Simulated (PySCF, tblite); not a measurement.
Isomers of [C6H7OS]- (charge -1), one GFN2-xTB conformer each. Single-point energies are computed at PBE0/pcSseg-1 (PySCF, gas phase, no added dispersion term), electronic only.

**Question.** Rank them by PBE0/pcSseg-1 energy, lowest first (kJ/mol).
A. `[CH3:1][CH2:2][c:3]1[cH:4][cH:5][c:6]([S-:7])[o:8]1` (charge -1) with C1–C2–C3–C4 -95°
B. `[CH:1]#[C:2][C:3](=[S:4])[C:5]([CH3:6])([CH3:7])[O-:8]` (charge -1) with C2–C3–C5–C6 -53°
C. `[CH3:1][CH2:2][c:3]1[cH:4][cH:5][c:6]([O-:7])[s:8]1` (charge -1) with C1–C2–C3–C4 103°
D. `Cc1csc([O-])c1C`

**Answer.** D (0.0), C (8.2), A (24.3), B (339.1).

Neighbours under 21 kJ/mol apart (Cc1csc([O-])c1C and CCc1ccc([O-])s1; CCc1ccc([O-])s1 and CCc1ccc([S-])o1) can change places with a better method, another conformer or zero-point energy. GFN2-xTB itself gives, in the same order: 12.7, 24.1, 0.0, 341.3. GFN2-xTB puts CCc1ccc([S-])o1 lowest instead; measured from each level's own lowest isomer, the values differ by up to 24.3 kJ/mol (CCc1ccc([S-])o1: 0.0 against 24.3).

**Question.** What happens when harmonic zero-point energies from GFN2-xTB frequencies are added?

**Answer.** 
```csv
SMILES,ZPE (kJ/mol),electronic (kJ/mol),with ZPE (kJ/mol)
Cc1csc([O-])c1C,291.8,0.0,0.0
CCc1ccc([O-])s1,294.1,8.2,10.5
CCc1ccc([S-])o1,298.0,24.3,30.5
C#CC(=S)C(C)(C)[O-],279.6,339.1,327.0
```

The zero-point energies span 18.4 kJ/mol. The order is unchanged.

Wall-clock times with 15 atoms in the input, where recorded: PBE0/pcSseg-1 NMR shielding in PySCF (4 runs), 24 to 56 s each. They ran on one thread of Arm Neoverse N1 or Arm Neoverse V1 (where recorded). The times give a sense of scale. Some hosts were shared with other jobs.
